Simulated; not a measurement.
Values are calculated unless marked as measured or tabulated.
U15+, configuration [Xe] 4f14 5d9. Level of theory: Dirac Kohn-Sham, PBE, spin-unpolarised, spherical densities, finite nucleus; open shells fill j = l - 1/2 first; Fermi nuclear charge, rms radius 5.8571 fm (a radial shooting solver on a logarithmic mesh with Libxc functionals).

Radial electron density D(r) = 4 pi r^2 rho(r):

```
   r/bohr * D(r) (the largest magnitude, 178, reaches the edge; | marks zero)
 0.000547 |  *
0.0006267 |   *
0.0007179 |    *
0.0008225 |    *
0.0009349 |     *
 0.001071 |       *
 0.001227 |        *
 0.001406 |          *
 0.001611 |            *
 0.001845 |              *
 0.002097 |                *
 0.002403 |                   *
 0.002753 |                      *
 0.003154 |                         *
 0.003613 |                             *
  0.00414 |                                *
 0.004705 |                                   *
  0.00539 |                                      *
 0.006176 |                                        *
 0.007075 |                                          *
 0.008106 |                                           *
 0.009287 |                                           *
  0.01064 |                                          *
  0.01209 |                                         *
  0.01385 |                                        *
  0.01587 |                                      *
  0.01819 |                                      *
  0.02083 |                                      *
  0.02387 |                                         *
  0.02713 |                                            *
  0.03108 |                                                *
  0.03561 |                                                    *
   0.0408 |                                                      *
  0.04674 |                                                     *
  0.05355 |                                                  *
  0.06086 |                                               *
  0.06973 |                                            *
  0.07989 |                                            *
  0.09153 |                                               *
   0.1049 |                                                   *
   0.1201 |                                                    *
   0.1365 |                                                 *
   0.1564 |                                          *
   0.1792 |                                   *
   0.2053 |                                *
   0.2352 |                                 *
   0.2695 |                                     *
   0.3088 |                                     *
   0.3509 |                                 *
   0.4021 |                         *
   0.4606 |                 *
   0.5278 |             *
   0.6046 |           *
   0.6927 |          *
   0.7873 |         *
    0.902 |      *
    1.033 |   *
    1.184 | *
    1.356 |*
    1.554 *
    1.766 *
    2.024 *
    2.318 *
    2.656 *
```

D(r) has 4 maxima, at r = 0.00885, 0.0421, 0.117, 0.292 bohr, and minima at 0.0180, 0.0743, 0.209 bohr, inside which lie 2.07, 10.91, 30.13 electrons.

Time and hardware: the calculation behind this took 0.17 s (wall time) on one thread (processor not recorded).
